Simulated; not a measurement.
Species: Os4+. Configuration: [Kr] 4d10 4f14 5s1 5p6 5d4 6d1 (not the ground configuration).

Calculated with a radial shooting solver on a logarithmic mesh with Libxc functionals: Dirac Kohn-Sham, LDA (Slater exchange, Perdew-Wang correlation), spin-unpolarised, spherical densities, point nucleus; open shells fill j = l - 1/2 first.

Energy parts (Ry):
part                       energy
total                 -34527.9975
kinetic                39195.3998
electron-nucleus      -86245.8328
Hartree                13180.0347
exchange-correlation    -657.5991

Orbitals (lengths in bohr, moments of r in powers of bohr; r(max) is where P^2 peaks):
| orbital | occ. | eigenvalue (Ry) | <r> | <r^2> | r(max) | <r^4> | small-component weight |
|---|---|---|---|---|---|---|---|
| 1s1/2 | 2 | -5421.890 | 0.01774 | 0.0004338 | 0.01103 | 5.131e-07 | 8.26e-02 |
| 2s1/2 | 2 | -947.2292 | 0.07429 | 0.006589 | 0.06363 | 0.00007594 | 1.88e-02 |
| 2p1/2 | 2 | -907.2701 | 0.06132 | 0.004687 | 0.04711 | 0.00004548 | 1.89e-02 |
| 2p3/2 | 4 | -794.8296 | 0.06951 | 0.005882 | 0.05416 | 0.00006785 | 1.69e-02 |
| 3s1/2 | 2 | -223.6537 | 0.1935 | 0.04296 | 0.1792 | 0.002791 | 6.22e-03 |
| 3p1/2 | 2 | -205.7606 | 0.1836 | 0.03930 | 0.1675 | 0.002449 | 6.17e-03 |
| 3p3/2 | 4 | -181.2448 | 0.1987 | 0.04582 | 0.1819 | 0.003292 | 5.61e-03 |
| 3d3/2 | 4 | -151.2055 | 0.1735 | 0.03535 | 0.1420 | 0.002212 | 5.50e-03 |
| 3d5/2 | 6 | -145.8910 | 0.1781 | 0.03713 | 0.1460 | 0.002420 | 5.34e-03 |
| 4s1/2 | 2 | -50.50939 | 0.4319 | 0.2108 | 0.4054 | 0.06449 | 2.08e-03 |
| 4p1/2 | 2 | -43.00523 | 0.4357 | 0.2164 | 0.4043 | 0.06974 | 1.99e-03 |
| 4p3/2 | 4 | -37.22791 | 0.4695 | 0.2509 | 0.4346 | 0.09361 | 1.77e-03 |
| 4d3/2 | 4 | -24.89783 | 0.4824 | 0.2695 | 0.4294 | 0.1164 | 1.57e-03 |
| 4d5/2 | 6 | -23.82703 | 0.4937 | 0.2822 | 0.4389 | 0.1275 | 1.51e-03 |
| 4f5/2 | 6 | -8.18548 | 0.5478 | 0.3679 | 0.4022 | 0.2882 | 1.13e-03 |
| 4f7/2 | 8 | -7.97719 | 0.5555 | 0.3784 | 0.4070 | 0.3056 | 1.11e-03 |
| 5s1/2 | 1 | -10.81441 | 0.9906 | 1.099 | 0.9083 | 1.742 | 5.09e-04 |
| 5p1/2 | 2 | -8.43420 | 1.070 | 1.289 | 0.9634 | 2.455 | 4.36e-04 |
| 5p3/2 | 4 | -7.45856 | 1.157 | 1.506 | 1.041 | 3.349 | 3.79e-04 |
| 5d3/2 | 4 | -4.16730 | 1.452 | 2.408 | 1.246 | 9.153 | 2.40e-04 |
| 5d5/2 | 0 | -4.05018 | 1.487 | 2.522 | 1.276 | 10.03 | 2.29e-04 |
| 6d3/2 | 1 | -1.70078 | 3.490 | 13.60 | 3.301 | 258.5 | 5.84e-05 |
| 6d5/2 | 0 | -1.67691 | 3.539 | 13.98 | 3.356 | 272.9 | 5.73e-05 |

The highest occupied level is 6d3/2 at -23.140 eV. The configuration is held as typed, so some empty levels lie below it. The density falls to 0.001 e/bohr^3 at r = 4.38 bohr.

Run time: the calculation behind this took 0.24 s on one thread (processor not recorded).
